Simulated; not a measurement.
A set of 12 reactions (ligand exchange), with CCSD(T)/CBS values in kJ/mol:

| reaction | ΔE |
| --- | --- |
| `NBO[SiH3]` + `O[SiH](F)[SeH]` → `F[SiH]([SeH])O[SiH3]` + `NBO` | -12.4 |
| `BNCC=C` + `N=CO` → `BN=CO` + `C=CCN` | 59.5 |
| `CCB(O)O` + `CC[TeH]` → `CC[Te]B(O)O` + `CC` | -41.5 |
| `C[SiH2][B]([AlH2])[SiH3]` + H₂S → `[AlH2][SH]` + `C[SiH2]B[SiH3]` | -120.6 |
| `[SiH3]C[SiH2]Cl` + `[OH][GaH][Br]` → `[SiH3][O][GaH][Br]` + `C[SiH2]Cl` | -95.9 |
| `CN[Si](N)(F)F` + H–F → `CN[Si](F)(F)F` + NH₃ | -75.1 |
| `B[SiH](F)[SeH]` + `[NH2][AlH][OH]` → `B[O][AlH][NH2]` + `F[SiH2][SeH]` | -150.2 |
| `O[SiH2][AlH][SiH3]` + `OBF` → `FBO[SiH3]` + `O[SiH2][AlH2]` | -76.8 |
| `C[SiH2][SiH](F)Cl` + `C[SiH](S)Cl` → `C[Si@@H](Cl)S[Si@@H](F)Cl` + `C[SiH3]` | -77.1 |
| `SB(S)Cl` + HBr → `SB(S)Br` + HCl | 3.5 |
| `CCB(O)O` + `FC(F)(F)S` → `OB(O)SC(F)(F)F` + `CC` | -57.5 |
| `CB[SiH2]SC` + `BS` → `BS[SiH2]BC` + CH₃SH | 6.9 |

Program: an electronic-structure code. Geometries: PBE0-D4/def2-TZVP. ΔE: electronic, gas phase. CBS: MP2 limit from def2 TZ/QZ plus the TZ coupled-cluster correction, frozen cores. This one scheme is used for every species. Functionals use def2-TZVPP. B3LYP here is the variant with VWN-RPA as its local correlation; programs differ in this. Elements past krypton have def2 core potentials. For Br, Ga, Se, Te outer-core shells are correlated without core-valence functions, which leaves a few kJ/mol of doubt a bond. Scalar relativity is left out up to krypton. Each species was taken in one conformer, which may not be the lowest. Close contacts that the SMILES don't draw, and that count in the energies: Se···B 2.25 Å in `B[SiH](F)[SeH]`.

(1) Give the mean, mean absolute and largest difference (level minus CCSD(T)/CBS, kJ/mol) for: PBE-D4, r2SCAN-D4, PBE0-D4, B3LYP-D4, B2PLYP, PBE, r2SCAN, HF/def2-TZVPP, MP2/def2-TZVPP, CCSD/def2-TZVPP, CCSD(T)/def2-TZVPP, HF/CBS(def2), MP2/CBS(def2), CCSD/CBS(def2). (An estimate is asked.)

The largest T1 diagnostic in the set is 0.015, for `BN=CO` (customary mark 0.02).

CCSD(T)/CBS is a level of theory with its own doubt, and the functionals carry their triple-zeta basis error, so these figures describe this set and don't rank the functionals.

## Answers

(1) The calculation gave: 
```csv
level,mean,mean absolute,largest
PBE-D4,7.8,10.8,34.9
r2SCAN-D4,1.3,4.7,13.9
PBE0-D4,5.1,6.9,20.2
B3LYP-D4,-1.0,2.9,-8.7
B2PLYP,-2.1,4.5,-9.5
PBE,7.9,10.5,31.7
r2SCAN,1.3,5.0,13.4
HF/def2-TZVPP,-10.7,15.5,-71.5
MP2/def2-TZVPP,-2.6,3.4,-9.2
CCSD/def2-TZVPP,-0.4,3.1,-9.7
CCSD(T)/def2-TZVPP,0.7,1.1,2.3
HF/CBS(def2),-11.4,16.2,-73.9
MP2/CBS(def2),-3.3,4.1,-11.0
CCSD/CBS(def2),-1.1,2.5,-10.1
```

Wall times of runs on species here (2 to 15 atoms): PBE-D4/def2-TZVPP single point (46 runs), 0.2 to 8.5 s each on 2 to 4 threads, plus one NVIDIA H100 GPU for 3 of the runs; r2SCAN-D4/def2-TZVPP single point (46 runs), 0.45 to 10 s each on 2 to 4 threads, plus one NVIDIA H100 GPU for 3 of the runs; PBE0-D4/def2-TZVP relaxation (46 runs), 0.6 s to 2.9 min each on 2 to 4 threads, plus one NVIDIA H100 GPU for 3 of the runs; PBE0-D4/def2-TZVP vibrational analysis (36 runs), 1.2 s to 4.5 min each on 2 to 4 threads. They ran on various AMD EPYC, Arm Neoverse and Intel Xeon processors (where recorded). Some hosts and some GPUs were shared, and the program was a development build.
